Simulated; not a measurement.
The numbers below are computed, except where a source is named.
The radium ion Ra10+, configuration [Xe] 4f14 5d9 6s1 (not the ground configuration).

Code: a radial shooting solver on a logarithmic mesh with Libxc functionals. Model: scalar-relativistic Kohn-Sham, PBE, spin-polarised, spherical densities, finite nucleus; open shells are filled with parallel spins first (spin-orbit coupling, left out, can overturn this in heavy ions); Fermi nuclear charge, rms radius 5.7211 fm.

Energy parts (hartree):
part                       energy
total                 -24937.0408
kinetic                28801.2977
electron-nucleus      -62288.2895
Hartree                 8981.2730
exchange-correlation    -431.3221

Orbitals (lengths in bohr, moments of r in powers of bohr; r(max) is where P^2 peaks):
| orbital | occ. | eigenvalue (hartree) | <r^4> | r(max) | <r> |
|---|---|---|---|---|---|
| 1s up | 1 | -3831.647 | 2.475e-07 | 0.008785 | 0.01457 |
| 1s down | 1 | -3831.644 | 2.475e-07 | 0.008785 | 0.01457 |
| 2s up | 1 | -708.5476 | 0.00003461 | 0.05166 | 0.06121 |
| 2s down | 1 | -708.5395 | 0.00003461 | 0.05166 | 0.06121 |
| 2p up | 3 | -598.1779 | 0.00003023 | 0.04364 | 0.05640 |
| 2p down | 3 | -598.1709 | 0.00003023 | 0.04364 | 0.05639 |
| 3s up | 1 | -179.6844 | 0.001227 | 0.1459 | 0.1579 |
| 3s down | 1 | -179.6799 | 0.001227 | 0.1459 | 0.1579 |
| 3p up | 3 | -148.6582 | 0.001419 | 0.1475 | 0.1611 |
| 3p down | 3 | -148.6534 | 0.001419 | 0.1475 | 0.1611 |
| 3d up | 5 | -119.8058 | 0.001092 | 0.1204 | 0.1463 |
| 3d down | 5 | -119.7992 | 0.001092 | 0.1204 | 0.1463 |
| 4s up | 1 | -47.98232 | 0.02547 | 0.3259 | 0.3438 |
| 4s down | 1 | -47.97357 | 0.02546 | 0.3259 | 0.3438 |
| 4p up | 3 | -37.81938 | 0.03474 | 0.3462 | 0.3685 |
| 4p down | 3 | -37.81079 | 0.03472 | 0.3462 | 0.3684 |
| 4d up | 5 | -26.94084 | 0.04456 | 0.3501 | 0.3838 |
| 4d down | 5 | -26.93087 | 0.04450 | 0.3501 | 0.3838 |
| 4f up | 7 | -15.18436 | 0.05661 | 0.3077 | 0.3867 |
| 4f down | 7 | -15.17327 | 0.05640 | 0.3077 | 0.3865 |
| 5s up | 1 | -13.96189 | 0.4877 | 0.6870 | 0.7270 |
| 5s down | 1 | -13.92329 | 0.4852 | 0.6866 | 0.7261 |
| 5p up | 3 | -10.88452 | 0.7837 | 0.7613 | 0.8144 |
| 5p down | 3 | -10.83848 | 0.7781 | 0.7607 | 0.8130 |
| 5d up | 5 | -7.46128 | 1.548 | 0.8678 | 0.9534 |
| 5d down | 4 | -7.40489 | 1.535 | 0.8662 | 0.9510 |
| 6s up | 1 | -5.65890 | 7.626 | 1.409 | 1.463 |
| 6s down | 0 | -5.58798 | 7.661 | 1.410 | 1.465 |

The highest occupied level is 6s up at -153.99 eV. The electron density at the nucleus is 4.848e+06 e/bohr^3 (large components only). Summed over all electrons, <r^2> = 23.09 bohr^2, which gives a Langevin (diamagnetic) susceptibility term of -18.3 x 10^-6 cm^3/mol. The spin density at the nucleus is 1169 e/bohr^3 (1s 3, 2s -2, 3s 1, 4s 3, 5s -14, 6s 1179). The density falls to 0.001 e/bohr^3 at r = 2.52 bohr. Spin moment in Bohr magnetons: 2.

The calculation behind this took 0.4 s of wall time on one thread (processor not recorded).
